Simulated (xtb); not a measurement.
H5OSi2 (SMILES [SiH2]O[SiH3]), doublet, at a GFN2-xTB geometry; GFN2-xTB with ALPB(water) (xtb 6.7.1).

A correct input:

Input for xtb:
```
$ xtb mol.xyz --gfn 2 --chrg 0 --uhf 1 --alpb water --json

# file mol.xyz
8

Si     1.54379394    -0.43422342     0.39501136
O     -0.03710541    -0.09917460     0.23599515
Si    -1.43565834     0.41521007    -0.39304454
H      1.90743865    -1.40401670    -0.62842337
H      2.27646043     0.82369731     0.36453240
H     -1.24322432     1.78997057    -0.85374532
H     -1.76684789    -0.47438927    -1.50486579
H     -2.39088219     0.32432197     0.70700531
```

It converges to -10.11561 Eh.

Edit:
```diff
 8
-
```

Q: What happens when this is run?

A: The XYZ file lacks its comment line. The program stops before any SCF cycle: `-1- Error: Atom number missmatch in xyz file`.

Edit:
```diff
 # file mol.xyz
-8
+7
-H     -1.76684789    -0.47438927    -1.50486579
```

Q: Predict the outcome of the edited job.

A: The line of atom 7 (H) was lost. The run ends without an error, but with the wrong result: -9.54504 Eh against -10.11561 Eh for the correct input (358.0 kcal/mol). Signs: gap 0.28 eV in place of 2.32 eV; gradient norm 0.026 Eh/bohr in place of 0.007 Eh/bohr.

Edit:
```diff
-$ xtb mol.xyz --gfn 2 --chrg 0 --uhf 1 --alpb water --json
+$ xtb mol.xyz --gfn 2 --uhf 1 --alpb water --json
+# file .CHRG
+1
+
```

Q: Predict the outcome of the edited job.

A: A .CHRG file left from another job sets the charge, as no --chrg was typed. The run ends without an error, but with the wrong result: -9.79239 Eh against -10.11561 Eh for the correct input (202.8 kcal/mol). Signs: gap 2.03 eV in place of 2.32 eV; gradient norm 0.104 Eh/bohr in place of 0.007 Eh/bohr.

Edit:
```diff
-$ xtb mol.xyz --gfn 2 --chrg 0 --uhf 1 --alpb water --json
+$ xtb mol.xyz --gfn 2 --chrg 0 --uhf 1 --alpb wter --json
```

Q: What happens when this is run?

A: The solvent name is misspelt. The program stops before any SCF cycle: `-1- solv_model_loadInternalParam: solvent: 'wter' is not parametrized`.
